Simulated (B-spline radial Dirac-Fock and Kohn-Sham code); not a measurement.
**EELS cross sections of the U P1 (6s) edge**

System: atomic uranium, configuration [Rn] 5f3 6d1 7s2. The computed values come from an atomic code on a B-spline grid: the first Born approximation with generalised oscillator strengths from a Dirac-Hartree-Slater potential (longitudinal and transverse terms; continuum final states only, so no white lines or fine structure). The edge is taken at 51.67 eV (orbital energy of the model).

Edge shape dσ/dE in barn per eV:

```tsv
E − edge (eV)	60 kV, 100 mrad	120 kV, 20 mrad	200 kV, 20 mrad
1	2250	1260	953
3	1970	1100	833
6	1660	909	696
10	1360	731	568
15	1110	577	458
20	928	468	381
30	708	323	284
40	573	227	220
50	469	159	169
65	342	92.3	110
80	251	56.2	72.2
100	175	31.9	43.6
125	123	17.6	25.1
150	93.1	10.7	15.0
200	58.6	4.89	5.93
250	40.0	2.81	2.93
300	28.8	1.84	1.77
```

For the first setting the maximum lies 1 eV above the edge. The intensity 300 eV above the edge is 1.3 % of the maximum.
